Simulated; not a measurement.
W I, 74 electrons, occupied as [Xe] 4f14 5d3 6s2 6p1 (not the ground configuration). Method: scalar-relativistic Kohn-Sham, PBE, spin-unpolarised, spherical densities, finite nucleus; Fermi nuclear charge, rms radius 5.3658 fm; computed with a radial shooting solver on a logarithmic mesh with Libxc functionals.

Unscreened Slater integrals over Kohn-Sham orbitals (cm^-1).

integral    value
F0(6p,6p)   46131
F2(6p,6p)   24232
F0(6p,5d)   57620
F2(6p,5d)   18248
G1(6p,5d)   10530
G3(6p,5d)  7728.5
F0(6p,6s)   53142
G1(6p,6s)   30365
F0(6p,4f)   61941
F2(6p,4f)  5142.9
G2(6p,4f)  1211.0
G4(6p,4f)  1095.0
F0(5d,5d)  103490
F2(5d,5d)   52342
F4(5d,5d)   34089
F0(5d,6s)   76522
G2(5d,6s)   21804
F0(5d,4f)  136280
F2(5d,4f)   30044
F4(5d,4f)   13923
G1(5d,4f)   11476
G3(5d,4f)  9914.7
G5(5d,4f)  7703.9
F0(6s,6s)   65766
F0(6s,4f)   86633
G3(6s,4f)  2472.0
F0(4f,4f)  333820
F2(4f,4f)  161120
F4(4f,4f)  101590
F6(4f,4f)   73237

Derived for the open shells (J is the average intra-shell exchange parameter used in DFT+U). 5d: Racah B = F2/49 - 5 F4/441 = 681.7 cm^-1, C = 35 F4/441 = 2705 cm^-1, C/B = 3.97, F4/F2 = 0.651, J = (F2 + F4)/14 = 6174 cm^-1. 6p: J = F2/5 = 4846 cm^-1.

The calculation behind this took 0.17 s (wall time) on one thread (processor not recorded).
